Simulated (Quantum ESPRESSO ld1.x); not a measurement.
Results of a calculation; reference values are marked as such.
Species: the neptunium ion Np+. Configuration: [Rn] 5f4 7s1 7d1 (not the ground configuration). Code: ld1.x of Quantum ESPRESSO 7.5. Model: Dirac Kohn-Sham, PBE, spin-unpolarised, spherical densities, point nucleus; open shells are shared between the two j in proportion to 2j + 1.

Normalised radial functions P(r) = r R(r) (large component), r in bohr:

r	5f5/2	7d3/2
0.001491	0.0000	0.0000
0.002103	0.0000	0.0000
0.002942	0.0000	0.0001
0.004117	0.0000	0.0002
0.005808	0.0000	0.0004
0.008127	0.0001	0.0009
0.01137	0.0002	0.0020
0.01604	0.0008	0.0044
0.02245	0.0024	0.0091
0.03166	0.0075	0.0178
0.04431	0.0211	0.0309
0.062	0.0546	0.0456
0.08746	0.1277	0.0509
0.1224	0.2496	0.0291
0.1713	0.3924	-0.0236
0.2416	0.4498	-0.0700
0.338	0.2741	-0.0437
0.4768	-0.1680	0.0549
0.6672	-0.6545	0.1119
0.9337	-0.9059	0.0353
1.317	-0.8277	-0.1246
1.843	-0.5672	-0.2128
2.6	-0.2920	-0.1334
3.638	-0.1127	0.0910
5.091	-0.0290	0.3354
7.181	-0.0041	0.4335
10.05	-0.0003	0.2716
14.06	0.0000	0.0785
19.83	0.0000	0.0080

5f5/2: eigenvalue -15.349 eV, 1 radial node at r = 0.425 bohr, <r> = 1.35 bohr, 90 % of the charge inside 2.18 bohr. 7d3/2: eigenvalue -3.632 eV, 4 radial nodes at r = 0.150, 0.399, 1.01, 3.23 bohr, <r> = 7.36 bohr, 90 % of the charge inside 10.4 bohr.

The calculation behind this needed 0.97 s (wall time) on one thread (processor not recorded).
